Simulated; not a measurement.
The numbers below are computed, except where a source is named.
Fr, configuration [Rn] 7p1 (not the ground configuration).

Level of theory: scalar-relativistic Kohn-Sham, r2SCAN, spin-unpolarised, spherical densities, finite nucleus; meta-GGA in the generalised Kohn-Sham scheme; Fermi nuclear charge, rms radius 5.6951 fm (a radial shooting solver on a logarithmic mesh with Libxc functionals).

Energy parts (Ry):
| part | energy |
|---|---|
| total | -48502.5016 |
| kinetic | 55796.2773 |
| electron-nucleus | -121780.8694 |
| Hartree | 18338.7421 |
| exchange-correlation | -856.6517 |

Orbitals (lengths in bohr, moments of r in powers of bohr):
[
 {"orbital": "1s", "occ.": "2", "eigenvalue (Ry)": "-7454.956", "<1/r>": "111.3"},
 {"orbital": "2s", "occ.": "2", "eigenvalue (Ry)": "-1366.412", "<1/r>": "26.23"},
 {"orbital": "2p", "occ.": "6", "eigenvalue (Ry)": "-1155.288", "<1/r>": "22.50"},
 {"orbital": "3s", "occ.": "2", "eigenvalue (Ry)": "-338.1385", "<1/r>": "9.713"},
 {"orbital": "3p", "occ.": "6", "eigenvalue (Ry)": "-278.4005", "<1/r>": "8.648"},
 {"orbital": "3d", "occ.": "10", "eigenvalue (Ry)": "-221.8579", "<1/r>": "8.063"},
 {"orbital": "4s", "occ.": "2", "eigenvalue (Ry)": "-82.48819", "<1/r>": "4.206"},
 {"orbital": "4p", "occ.": "6", "eigenvalue (Ry)": "-62.85811", "<1/r>": "3.750"},
 {"orbital": "4d", "occ.": "10", "eigenvalue (Ry)": "-41.45020", "<1/r>": "3.381"},
 {"orbital": "4f", "occ.": "14", "eigenvalue (Ry)": "-18.25354", "<1/r>": "3.017"},
 {"orbital": "5s", "occ.": "2", "eigenvalue (Ry)": "-16.68961", "<1/r>": "1.832"},
 {"orbital": "5p", "occ.": "6", "eigenvalue (Ry)": "-10.90177", "<1/r>": "1.585"},
 {"orbital": "5d", "occ.": "10", "eigenvalue (Ry)": "-4.44880", "<1/r>": "1.272"},
 {"orbital": "6s", "occ.": "2", "eigenvalue (Ry)": "-2.26815", "<1/r>": "0.7331"},
 {"orbital": "6p", "occ.": "6", "eigenvalue (Ry)": "-1.04518", "<1/r>": "0.5711"},
 {"orbital": "7p", "occ.": "1", "eigenvalue (Ry)": "-0.08777", "<1/r>": "0.1404"}
]

The highest occupied level is 7p at -1.194 eV. The density falls to 0.001 e/bohr^3 at r = 4.30 bohr. Summed over all electrons, <r^2> = 144.7 bohr^2, which gives a Langevin (diamagnetic) susceptibility term of -115 x 10^-6 cm^3/mol.

Run time: the run behind this took 0.14 s of wall time on one thread (processor not recorded).
